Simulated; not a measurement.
# Which is lower?

Two relaxed structures of C$_{2}$H$_{6}$BO (charge +1), singlet (PBE0-D4/def2-TZVP; forces vanish, vibrations not checked).

A:

```tsv
atom	x (Å)	y (Å)	z (Å)
C1	-1.3216	0.6795	-0.3566
C2	0.9433	-0.7364	0.1400
B3	0.2031	0.5206	-0.4049
O4	1.2668	-0.8452	1.3553
H5	-1.9133	-0.2171	-0.1809
H6	-1.4589	1.3427	0.5202
H7	-1.7035	1.2495	-1.2055
H8	0.9584	1.3335	-0.8584
H9	1.2249	-1.5536	-0.5385
H10	1.7532	-1.6591	1.5882
```

B:

C1  (-1.260, 0.556, -0.480)
C2  (0.123, 0.496, -0.527)
B3  (0.978, -0.700, 0.084)
O4  (0.842, -0.899, 1.389)
H5  (-1.833, -0.252, -0.030)
H6  (-0.655, 1.080, 0.476)
H7  (-1.808, 1.349, -0.984)
H8  (0.625, 1.330, -1.021)
H9  (1.643, -1.331, -0.679)
H10  (1.345, -1.628, 1.772)
(Å)

Computed with an electronic-structure code (basis: def2-TZVPP); correlated methods freeze the cores. B3LYP uses VWN-RPA correlation.

Task: Which structure is lower at CCSD(T), and by how much? (An estimate is asked for; the value comes from the calculation.)

Result: The calculation gives: B, by 20.97 kcal/mol (electronic energy, against the other). By their contacts, A is C₂H₆BO ([CH3][BH][CH][OH]), total charge +1 and B is C₂H₆BO ([CH3][CH][BH][OH]), total charge +1.

All methods give the same order:

```csv
method,E(B) − E(A) (kcal/mol)
PBE-D4,-16.93
r2SCAN-D4,-18.21
PBE0-D4,-18.89
B3LYP-D4,-18.58
wB97M-V,-20.51
HF,-20.08
MP2,-22.86
CCSD,-21.00
CCSD(T),-20.97
```

T1 diagnostic: at most 0.017.

Labels in which every atom is bracketed show which atoms are joined, not bond orders.

For scale, one of the runs: CCSD(T)/def2-TZVPP, 208 basis functions, launched by `dft run in.yaml --threads 2 --pin off --events-out ev --progress --plain --max-ram 4352MiB`. Time: 98 s of wall clock on 2 CPU threads of an Arm Neoverse V1; the host was shared. Peak host memory: 2.9 GiB.
